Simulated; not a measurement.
Reactions of C₂H₈Si₂, SMILES `C=C[SiH2][SiH3]`.

Calculated with an electronic-structure code (gas phase, PBE0-D4/def2-TZVP geometries, no zero-point term in ΔE). CCSD(T)/CBS is the MP2 limit (def2-TZVPP, def2-QZVPP) plus CCSD(T) − MP2 in def2-TZVPP, frozen cores. This one scheme is used for every species. Functionals use def2-TZVPP. Elements past krypton have def2 core potentials. For Ge, Sn outer-core shells are correlated without core-valence functions, which leaves a few kJ/mol of doubt a bond. Scalar relativity is left out up to krypton. Each species was taken in one conformer, which may not be the lowest.

```csv
reaction,HF/CBS(def2) (eV),CCSD/CBS(def2) (eV),r2SCAN-D4 (eV),MP2/CBS(def2) (eV),CCSD(T)/CBS(def2) (eV)
`C=C[SiH2][SiH3]` + `ClB[CH2][SnH3]` → `[SiH3]B[CH2][SnH3]` + `C=C[SiH2]Cl`,0.14,0.09,0.16,0.05,0.09
`C=C[SiH2][SiH3]` + `N=C(F)F` → `FC(F)=N[SiH3]` + `C=C[SiH3]`,-0.71,-0.51,-0.45,-0.59,-0.49
`C=C[SiH2][SiH3]` + `O[SiH2][GeH2][F]` → `[F][GeH2][SiH2][SiH3]` + `C=C[SiH2]O`,-0.23,-0.20,-0.18,-0.20,-0.19
`C=C[SiH2][SiH3]` + `OBO` → `C=COBO` + `[SiH3][SiH3]`,0.65,0.77,0.68,0.84,0.77
`C=C[SiH2][SiH3]` + `BC(=C)[NH][GeH3]` → `BC(=C)[SiH2][SiH3]` + `C=C[NH][GeH3]`,-0.08,0.01,0.02,0.01,0.03
`C=C[SiH2][SiH3]` + `[OH][Al]([O][SiH3])[O][SiH3]` → `[SiH3][O][Al]([O][SiH3])[O][SiH3]` + `C=C[SiH3]`,-1.48,-1.15,-1.03,-1.16,-1.10
`C=C[SiH2][SiH3]` + `[AlH2][C@H]1C[Si@@H]1S` → `C=C[SiH2][SiH2]S` + `[AlH2][CH]1C[SiH2]1`,0.04,-0.01,0.00,-0.03,-0.02
`C=C[SiH2][SiH3]` + `FC([SiH3])([SiH3])[SiH3]` → `C=C[SiH2][SiH2]F` + `[SiH3]C([SiH3])[SiH3]`,-2.89,-2.81,-2.66,-2.95,-2.78
`C=C[SiH2][SiH3]` + `[NH2][SnH]([F])[Cl]` → `C=C[SiH2]N` + `[F][SnH]([SiH3])[Cl]`,-0.87,-0.78,-0.75,-0.80,-0.75
`C=C[SiH2][SiH3]` + `Cl[SiH2]S[SiH](Cl)Cl` → `C=C[SiH2]S[SiH](Cl)Cl` + `[SiH3][SiH2]Cl`,-0.07,-0.07,-0.06,-0.08,-0.07
```

Largest T1 diagnostic: 0.013, for `C=COBO`.

Wall-clock times of runs on species here (5 to 16 atoms): PBE0-D4/def2-TZVPP single point (30 runs), 1.4 to 8.5 s each on 2 to 8 threads, plus one NVIDIA H100 GPU for 5 of the runs; PBE0-D4/def2-TZVP vibrational analysis (20 runs), 20 s to 5.3 min each on 2 to 8 threads, plus one NVIDIA H100 GPU for one of the runs. They ran on various AMD EPYC, Arm Neoverse and Intel Xeon processors (where recorded). Some hosts and some GPUs were shared with other jobs. The program was a development build.
